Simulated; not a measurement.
Species: Md XXXVII. Configuration: [Kr] 4d10 4f14 5s2 5p3. Calculated with a radial shooting solver on a logarithmic mesh with Libxc functionals: scalar-relativistic Kohn-Sham, LDA (Slater exchange, VWN5 correlation), spin-polarised, spherical densities, finite nucleus; open shells are filled with parallel spins first (spin-orbit coupling, left out, can overturn this in heavy ions); Fermi nuclear charge, rms radius 5.89 fm (estimated from 0.836 A^(1/3) + 0.57 fm).

Unscreened Slater integrals over Kohn-Sham orbitals (hartree). They are taken over the spin-up orbitals.

integral,value
"F0(5p,5p)",1.5831
"F2(5p,5p)",0.84893
"F0(5p,5s)",1.6486
"G1(5p,5s)",1.0808
"F0(5p,4f)",1.9294
"F2(5p,4f)",0.64550
"G2(5p,4f)",0.19166
"G4(5p,4f)",0.18271
"F0(5p,4d)",1.9136
"F2(5p,4d)",0.66848
"G1(5p,4d)",0.18924
"G3(5p,4d)",0.19437
"F0(5s,5s)",1.7285
"F0(5s,4f)",2.0670
"G3(5s,4f)",0.24017
"F0(5s,4d)",2.0485
"G2(5s,4d)",0.25685
"F0(4f,4f)",3.1240
"F2(4f,4f)",1.6426
"F4(4f,4f)",1.0687
"F6(4f,4f)",0.78076
"F0(4f,4d)",3.0077
"F2(4f,4d)",1.4979
"F4(4f,4d)",0.97186
"G1(4f,4d)",1.5856
"G3(4f,4d)",1.0754
"G5(4f,4d)",0.78436
"F0(4d,4d)",2.9491
"F2(4d,4d)",1.5028
"F4(4d,4d)",1.0181

Derived for the open shells (J is the average intra-shell exchange parameter used in DFT+U). 5p: J = F2/5 = 0.1698 hartree.

Run time: the calculation behind this needed 0.26 s on one thread (processor not recorded).
